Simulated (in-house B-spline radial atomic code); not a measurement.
Pu⁴⁴⁺: [Kr] 4d10 (4f5/2)4

Computed with a B-spline radial code for spherical atoms: Dirac-Hartree-Fock, average of the jj configuration, Fermi nucleus of rms radius 5.8948 fm.

Screening seen three ways: the hydrogenic charge with the same mean radius, Z_r = [3n² - l(l+1)]/(2<r>), the one with the same energy, Z_e = n√(-2ε), and Slater's rules. Values are occupation-weighted means over j. An effective charge above Z reflects the relativistic contraction of the inner shells.

| shell | electrons | ε (eV) | <r> (bohr) | Z_r | Z_e | Slater |
| --- | --- | --- | --- | --- | --- | --- |
| 1s | 2 | -124590 | 0.01323 | 113.41 | 95.69 | 93.70 |
| 2s | 2 | -25189 | 0.05467 | 109.75 | 86.06 | 89.85 |
| 2p | 6 | -21505 | 0.05116 | 97.73 | 79.51 | 89.85 |
| 3s | 2 | -7870.9 | 0.1417 | 95.29 | 72.16 | 82.75 |
| 3p | 6 | -6818.1 | 0.1451 | 86.13 | 67.16 | 82.75 |
| 3d | 10 | -5771.8 | 0.1335 | 78.67 | 61.79 | 72.85 |
| 4s | 2 | -3295.6 | 0.2961 | 81.06 | 62.25 | 66.25 |
| 4p | 6 | -2920 | 0.3119 | 73.75 | 58.60 | 66.25 |
| 4d | 10 | -2508.2 | 0.3168 | 66.29 | 54.31 | 54.85 |
| 4f | 4 | -2168 | 0.2931 | 61.42 | 50.49 | 46.95 |

The least bound orbital is 4f5/2 at -2168 eV, while the most diffuse is 4p3/2 (<r> = 0.3216 bohr against 0.2931 bohr): energy order and size order differ.

For the 1s electron the small component carries 13.4 % of the norm, the zero-frequency Breit interaction raises the level by 550.2 eV, self-energy by 382.3 eV, and vacuum polarisation lowers it by 98.31 eV.

Cost: the run behind this needed 0.45 s (wall time) on one thread (processor not recorded).
